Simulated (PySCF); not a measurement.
fac-Mo(NH3)3(CO)3, C3H9MoN3O3 (singlet state).
Bonds: Mo1–N2, Mo1–C6, Mo1–N8, Mo1–C12, Mo1–N14, Mo1–C18, C6–O7, C12–O13, C18–O19. Hydrogens: H3, H4, H5 on N2; H9, H10, H11 on N8; H15, H16, H17 on N14.

Method: PBE0-D3(BJ)/def2-SVP geometry optimisation, gas phase, def2 core potentials past Kr (PySCF); density fitting, grid level 1; the optimiser is geomeTRIC in internal coordinates, started from a GFN2-xTB structure with every atom displaced at random (about 0.03 Å).

Step 1: E = -15702.5042 eV
```
atom  x, y, z in Å  |  force x, y, z in eV/Å
Mo1    -0.2746   -0.3350   -0.2943    0.015   0.136  -0.583
N2     -0.2180   -0.2021    2.0589    0.328   0.133  -0.310
H3     -0.6674   -1.0804    2.3019   -0.082  -0.025   0.151
H4     -0.7723    0.5645    2.4357   -0.106  -0.102   0.040
H5      0.6945   -0.1683    2.5148   -0.085  -0.101   0.071
C6     -0.3572   -0.3487   -2.2496    0.284  -0.078   1.208
O7     -0.4139   -0.3819   -3.4063   -0.105   0.038  -0.715
N8      2.0753   -0.2110   -0.1984   -0.540  -0.159   0.210
H9      2.3138   -0.6446   -1.0862    0.201   0.142  -0.045
H10     2.3934   -0.8284    0.5427    0.204  -0.027   0.029
H11     2.5178    0.6967   -0.0923    0.218  -0.014  -0.164
C12    -2.1768   -0.3614   -0.3600   -0.543  -0.226  -0.088
O13    -3.3418   -0.3884   -0.4520   -0.069   0.092   0.085
N14    -0.2702    2.0742   -0.1766    0.234  -0.439   0.000
H15    -0.0459    2.5237    0.7101   -0.151   0.091   0.012
H16    -1.1988    2.3688   -0.4725   -0.025  -0.003   0.100
H17     0.3795    2.4450   -0.8642    0.064   0.070  -0.130
C18    -0.3319   -2.2772   -0.3872    0.204  -0.468   0.134
O19    -0.3682   -3.4521   -0.4398   -0.047   0.938  -0.005
```

Step 2: E = -15702.5747 eV
```
atom  x, y, z in Å  |  force x, y, z in eV/Å
Mo1    -0.2837   -0.3101   -0.2901   -0.275   0.125  -0.027
N2     -0.2328   -0.2350    2.0617    0.075   0.144  -0.109
H3     -0.6893   -1.1146    2.2939   -0.041  -0.011   0.060
H4     -0.8019    0.5147    2.4582    0.042  -0.117   0.005
H5      0.6687   -0.2226    2.5390   -0.043  -0.020   0.057
C6     -0.3386   -0.3204   -2.2176   -0.015  -0.070   0.241
O7     -0.3967   -0.3356   -3.3810    0.019   0.025  -0.306
N8      2.0809   -0.2027   -0.2048   -0.345  -0.034  -0.036
H9      2.3323   -0.6268   -1.0991    0.049   0.122   0.121
H10     2.4284   -0.8190    0.5254    0.142  -0.029   0.031
H11     2.5522    0.6971   -0.1178    0.081  -0.082  -0.077
C12    -2.2204   -0.3560   -0.3476    0.397  -0.023  -0.022
O13    -3.3835   -0.3736   -0.4140   -0.210  -0.004   0.026
N14    -0.2568    2.0544   -0.2145    0.044  -0.131   0.122
H15    -0.0463    2.5318    0.6635   -0.079   0.029  -0.055
H16    -1.1906    2.3416   -0.5089    0.070  -0.024   0.047
H17     0.3885    2.4164   -0.9122    0.041   0.071  -0.089
C18    -0.3168   -2.2400   -0.3540    0.047   0.062   0.016
O19    -0.3563   -3.4063   -0.3956    0.001  -0.032  -0.007
```

Step 3: E = -15702.5873 eV
```
atom  x, y, z in Å  |  force x, y, z in eV/Å
Mo1    -0.2940   -0.3029   -0.2945   -0.017   0.034  -0.007
N2     -0.2330   -0.2336    2.0590   -0.003   0.028  -0.058
H3     -0.6942   -1.1108    2.2969   -0.009  -0.001   0.006
H4     -0.8036    0.5086    2.4639    0.019  -0.019   0.014
H5      0.6629   -0.2279    2.5461   -0.001   0.000   0.035
C6     -0.3428   -0.3218   -2.2222   -0.047   0.012  -0.093
O7     -0.3926   -0.3328   -3.3896    0.037  -0.007   0.055
N8      2.0613   -0.1972   -0.2014   -0.130  -0.037   0.017
H9      2.3245   -0.6129   -1.0946    0.011   0.021   0.036
H10     2.4308   -0.8118    0.5229    0.064   0.008  -0.014
H11     2.5469    0.6960   -0.1247    0.036  -0.006  -0.015
C12    -2.2223   -0.3631   -0.3500    0.087   0.035  -0.003
O13    -3.3878   -0.3862   -0.4037   -0.081  -0.024   0.015
N14    -0.2416    2.0442   -0.2149    0.081   0.009   0.021
H15    -0.0384    2.5289    0.6601   -0.018   0.018  -0.014
H16    -1.1746    2.3328   -0.5059    0.006  -0.011  -0.012
H17     0.4024    2.4100   -0.9166   -0.040   0.019   0.017
C18    -0.3157   -2.2303   -0.3530   -0.017   0.056   0.001
O19    -0.3509   -3.3957   -0.3933    0.023  -0.135  -0.001
```

**Question.** Estimate the geometry and energy of step 4. (The exact step hangs on the optimiser's Hessian estimate; all steps are aligned on step 3, rigid shifts and turns removed.)

**Answer.** E = -15702.5901 eV, largest force 0.107 eV/Å
```
atom  x, y, z in Å  |  force x, y, z in eV/Å
Mo1    -0.2971   -0.3004   -0.2964   -0.002  -0.039  -0.013
N2     -0.2372   -0.2321    2.0568   -0.004  -0.012  -0.015
H3     -0.7025   -1.1076    2.2948    0.001   0.001  -0.012
H4     -0.8073    0.5078    2.4651   -0.001   0.020   0.010
H5      0.6545   -0.2304    2.5524    0.005   0.000   0.010
C6     -0.3417   -0.3215   -2.2257   -0.027   0.024  -0.100
O7     -0.3804   -0.3334   -3.3938    0.022  -0.011   0.098
N8      2.0545   -0.2026   -0.2028   -0.021  -0.016   0.043
H9      2.3190   -0.6158   -1.0957   -0.005  -0.018  -0.020
H10     2.4390   -0.8159    0.5157    0.019   0.008  -0.008
H11     2.5494    0.6866   -0.1327    0.003   0.021   0.001
C12    -2.2255   -0.3633   -0.3457   -0.052   0.024  -0.001
O13    -3.3927   -0.3922   -0.3882    0.058  -0.015   0.011
N14    -0.2371    2.0491   -0.2133    0.044   0.006   0.013
H15    -0.0399    2.5388    0.6600   -0.002   0.006   0.004
H16    -1.1708    2.3335   -0.5053   -0.019  -0.015  -0.019
H17     0.4023    2.4214   -0.9150   -0.010   0.013   0.004
C18    -0.3117   -2.2310   -0.3533   -0.034   0.019  -0.009
O19    -0.3373   -3.3976   -0.3924    0.024  -0.015   0.005
```

The energy changes by -0.0028 eV. The first-order estimate −F·Δx gives -0.0047 eV and the mean of the old and new forces, exact on a quadratic surface, -0.0029 eV. The step makes an angle of 69° with the force vector and moves no atom by more than 0.017 Å.

What follows is the cost of the whole optimisation. The run took 11 min on an Arm Neoverse V1 with one thread, no GPU (shared host), and the process peaked at 1.2 GiB of memory.
